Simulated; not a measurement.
Gas-phase electronic energies from the program, PBE0-D4/def2-TZVP geometries. CCSD(T)/CBS adds triple-zeta CCSD(T) − MP2 to the extrapolated MP2 energy (def2 sets, frozen cores). DFT in def2-TZVPP. B3LYP here is the variant with VWN-RPA as its local correlation; programs differ in this. For Se outer-core shells are correlated without core-valence functions, which leaves a few kJ/mol of doubt a bond. Scalar relativity is left out up to krypton. One conformer a species, not always the lowest.

`FC[Se][SiH3]` + CH₃NH₂ → `CNCF` + `[SiH3][SeH]`  (substitution at a C–Se bond)

(1) Is it downhill or uphill in electronic energy at CCSD(T)/CBS, and by how much? (Estimate.)

(2) What do these levels give: PBE0-D4, B3LYP-D4, ωB97X-V, ωB97M-V, r2SCAN, HF/def2-TZVPP, MP2/def2-TZVPP, HF/def2-QZVPP, SCS-MP2/def2-QZVPP, HF/CBS(def2), MP2/CBS(def2), CCSD/CBS(def2)? (An estimate is asked.)

Largest T1 diagnostic among the species: 0.011.

Results:

(1) The program gave: Downhill: ΔE = -0.27 eV.

(2) Computed: PBE0-D4 -0.30, B3LYP-D4 -0.29, ωB97X-V -0.33, ωB97M-V -0.31, r2SCAN -0.31, HF/def2-TZVPP -0.40, MP2/def2-TZVPP -0.27, HF/def2-QZVPP -0.40, SCS-MP2/def2-QZVPP -0.27, HF/CBS(def2) -0.40, MP2/CBS(def2) -0.25, CCSD/CBS(def2) -0.29 eV.

From PBE to PBE0 (25 % exact exchange), in def2-TZVPP and without D4, ΔE moves by −0.03 eV. In def2-TZVPP, CCSD(T) changes the Hartree–Fock value by +0.11 eV (the triples alone add +0.02 eV) and MP2 changes it by +0.13 eV.

Wall-clock times of runs on species here (6 to 10 atoms): PBE0-D4/def2-TZVPP single point (4 runs), 1.1 to 2.5 s each; wB97X-V/def2-TZVPP single point (4 runs), 3.4 to 6.5 s each; MP2/def2-QZVPP single point (4 runs), 4.9 to 19 s each; CCSD(T)/def2-TZVPP single point (4 runs), 7 to 82 s each. They ran on 2 to 4 threads of AMD EPYC 7B13 (where recorded). Some hosts were shared, so the times are rough. The program was a development build.
